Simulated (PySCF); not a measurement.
Delta-SCF ions had no search for a lower state. 

**(CH3Ge)4S6 (charge 0, multiplicity 1)**

Method: PBE0-D3(BJ)/def2-SVP // PBE-D3(BJ)/def2-SVP (PySCF).

The HOMO comes out as -7.09 eV and the dipole moment is 0.00 D. The LUMO comes out as -1.00 eV. The HOMO–LUMO gap is 6.09 eV and the vertical ionisation energy (Delta-SCF) is 8.51 eV. The total energy comes out as -10853.3242 Ha and the cost is very roughly 50 core-minutes.

Bonds (Å): Ge1–S5 2.252, Ge1–S6 2.252, Ge1–S7 2.252, Ge1–C11 1.954, Ge2–S5 2.252, Ge2–S9 2.252, Ge2–S10 2.252, Ge2–C15 1.954, Ge3–S6 2.252, Ge3–S8 2.252, Ge3–S10 2.252, Ge3–C19 1.954, Ge4–S7 2.252, Ge4–S8 2.252, Ge4–S9 2.252, Ge4–C23 1.954, C11–H12 1.107, C11–H13 1.107, C11–H14 1.107, C15–H16 1.107, C15–H17 1.107, C15–H18 1.107, C19–H20 1.107, C19–H21 1.107, C19–H22 1.107, C23–H24 1.107, C23–H25 1.107, C23–H26 1.107. Angles (°): S5–Ge1–S6 112.4, S5–Ge1–S7 112.4, S5–Ge1–C11 106.3, S6–Ge1–S7 112.4, S6–Ge1–C11 106.3, S7–Ge1–C11 106.3, S5–Ge2–S9 112.4, S5–Ge2–S10 112.4, S5–Ge2–C15 106.3, S9–Ge2–S10 112.4, S9–Ge2–C15 106.3, S10–Ge2–C15 106.3, S6–Ge3–S8 112.4, S6–Ge3–S10 112.4, S6–Ge3–C19 106.3, S8–Ge3–S10 112.4, S8–Ge3–C19 106.3, S10–Ge3–C19 106.3, S7–Ge4–S8 112.4, S7–Ge4–S9 112.4, S7–Ge4–C23 106.3, S8–Ge4–S9 112.4, S8–Ge4–C23 106.3, S9–Ge4–C23 106.3, Ge1–S5–Ge2 103.2, Ge1–S6–Ge3 103.2, Ge1–S7–Ge4 103.2, Ge3–S8–Ge4 103.2, Ge2–S9–Ge4 103.2, Ge2–S10–Ge3 103.2, Ge1–C11–H12 109.1, Ge1–C11–H13 109.1, Ge1–C11–H14 109.1, H12–C11–H13 109.8, H12–C11–H14 109.8, H13–C11–H14 109.8, Ge2–C15–H16 109.1, Ge2–C15–H17 109.1, Ge2–C15–H18 109.1, H16–C15–H17 109.8, H16–C15–H18 109.8, H17–C15–H18 109.8, Ge3–C19–H20 109.1, Ge3–C19–H21 109.1, Ge3–C19–H22 109.1, H20–C19–H21 109.8, H20–C19–H22 109.8, H21–C19–H22 109.8, Ge4–C23–H24 109.1, Ge4–C23–H25 109.1, Ge4–C23–H26 109.1, H24–C23–H25 109.8, H24–C23–H26 109.8, H25–C23–H26 109.8.
Charge 0, spin multiplicity 1.
